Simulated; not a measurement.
Values are calculated unless marked as measured or tabulated.
Species: Cn. Configuration: [Rn] 5f14 6d10 7s2 (a chosen configuration; the ground configuration is not known). Code: a radial shooting solver on a logarithmic mesh with Libxc functionals. Model: non-relativistic Kohn-Sham, r2SCAN, spin-polarised, spherical densities, point nucleus; meta-GGA in the generalised Kohn-Sham scheme; relativity is left out, which matters for an element this heavy.

Unscreened Slater integrals over Kohn-Sham orbitals (cm^-1). They are taken over the spin-up orbitals.

\begin{tabular}{lr}
integral & value \\ \hline
F0(7s,7s) & 58446 \\
F0(7s,6d) & 71634 \\
G2(7s,6d) & 10969 \\
F0(7s,6p) & 73767 \\
G1(7s,6p) & 3746.9 \\
F0(7s,6s) & 74250 \\
G0(7s,6s) & 2356.1 \\
F0(6d,6d) & 119780 \\
F2(6d,6d) & 63443 \\
F4(6d,6d) & 42487 \\
F0(6d,6p) & 134030 \\
F2(6d,6p) & 68970 \\
G1(6d,6p) & 83673 \\
G3(6d,6p) & 52497 \\
F0(6d,6s) & 137600 \\
G2(6d,6s) & 60323 \\
F0(6p,6p) & 155710 \\
F2(6p,6p) & 85600 \\
F0(6p,6s) & 161780 \\
G1(6p,6s) & 112800 \\
F0(6s,6s) & 168810 \\
\end{tabular}

Cost: the run behind this took 0.39 s (wall time) on one thread (processor not recorded).
